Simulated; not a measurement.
The numbers below are computed, except where a source is named.
All-electron atom: Db6+ in [Rn] 5f(5/2: 6, 7/2: 6) 7p(1/2: 1, 3/2: 0) (not the ground configuration). Level of theory: Dirac Kohn-Sham, PBE, spin-unpolarised, spherical densities, finite nucleus; Fermi nuclear charge, rms radius 5.96 fm (estimated from 0.836 A^(1/3) + 0.57 fm) (a radial shooting solver on a logarithmic mesh with Libxc functionals).

Unscreened Slater integrals over Kohn-Sham orbitals (hartree). Large and small components are both included. Empty in this configuration: 7p3/2.

integral            value
F0(7p1/2,7p1/2)   0.36545
F0(7p1/2,5f7/2)   0.46337
G4(7p1/2,5f7/2)  0.026446
F0(7p1/2,6p3/2)   0.43513
G2(7p1/2,6p3/2)  0.045564
F0(7p1/2,5f5/2)   0.46444
G2(7p1/2,5f5/2)  0.027831
F0(7p1/2,7p3/2)   0.34167
G2(7p1/2,7p3/2)   0.17067
F0(5f7/2,5f7/2)    1.0479
F2(5f7/2,5f7/2)   0.53209
F4(5f7/2,5f7/2)   0.35279
F6(5f7/2,5f7/2)   0.26123
F0(5f7/2,6p3/2)   0.76561
F2(5f7/2,6p3/2)   0.31592
G2(5f7/2,6p3/2)   0.16136
G4(5f7/2,6p3/2)   0.12743
F0(5f7/2,5f5/2)    1.0596
F2(5f7/2,5f5/2)   0.53773
F4(5f7/2,5f5/2)   0.35656
G2(5f7/2,5f5/2)   0.53650
G4(5f7/2,5f5/2)   0.35589
G6(5f7/2,5f5/2)   0.26358
F0(5f7/2,7p3/2)   0.41671
F2(5f7/2,7p3/2)  0.087665
G2(5f7/2,7p3/2)  0.022753
G4(5f7/2,7p3/2)  0.021193
F0(6p3/2,6p3/2)   0.65895
F2(6p3/2,6p3/2)   0.36425
F0(6p3/2,5f5/2)   0.76934
F2(6p3/2,5f5/2)   0.31163
G2(6p3/2,5f5/2)   0.15270
G4(6p3/2,5f5/2)   0.12168
F0(6p3/2,7p3/2)   0.39383
F2(6p3/2,7p3/2)   0.12964
G0(6p3/2,7p3/2)  0.023553
G2(6p3/2,7p3/2)  0.034460
F0(5f5/2,5f5/2)    1.0716
F2(5f5/2,5f5/2)   0.54399
F4(5f5/2,5f5/2)   0.36090
F0(5f5/2,7p3/2)   0.41757
F2(5f5/2,7p3/2)  0.085902
G2(5f5/2,7p3/2)  0.022119
G4(5f5/2,7p3/2)  0.020618
F0(7p3/2,7p3/2)   0.32383
F2(7p3/2,7p3/2)   0.17977

Run time: the run behind this took 0.24 s of wall time on one thread (processor not recorded).
